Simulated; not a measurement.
Problem. All-electron atom: the mendelevium ion Md3+ in [Rn] 5f12. Method: Dirac Kohn-Sham, PBEsol, spin-unpolarised, spherical densities, finite nucleus; open shells are shared between the two j in proportion to 2j + 1; Fermi nuclear charge, rms radius 5.89 fm (estimated from 0.836 A^(1/3) + 0.57 fm); computed with a radial shooting solver on a logarithmic mesh with Libxc functionals.

Spin-orbit splittings of the eigenvalues, e(l+1/2) - e(l-1/2), with zeta = 2 splitting/(2l+1) and mean radii in bohr:

shell  occ.  splitting (eV)  zeta (eV)  <r> j=l-1/2  <r> j=l+1/2
2p        6            6155       4103      0.03878      0.05031
3p        6            1452      968.2       0.1188       0.1395
3d       10           276.9      110.8       0.1196       0.1255
4p        6           396.1      264.1       0.2713       0.3104
4d       10           69.93      27.97       0.3038       0.3149
4f       14           19.54      5.584       0.2971       0.3024
5p        6           103.8      69.19       0.5722       0.6542
5d       10           15.32      6.130       0.7129       0.7408
5f       12               ?          ?        1.020        1.052
6p        6           16.69      11.13        1.345        1.597

Estimate the 5f splitting.

Solution. 2.274 eV (zeta = 0.6496 eV).

Timing: the calculation behind this took 0.26 s of wall time on one thread (processor not recorded).
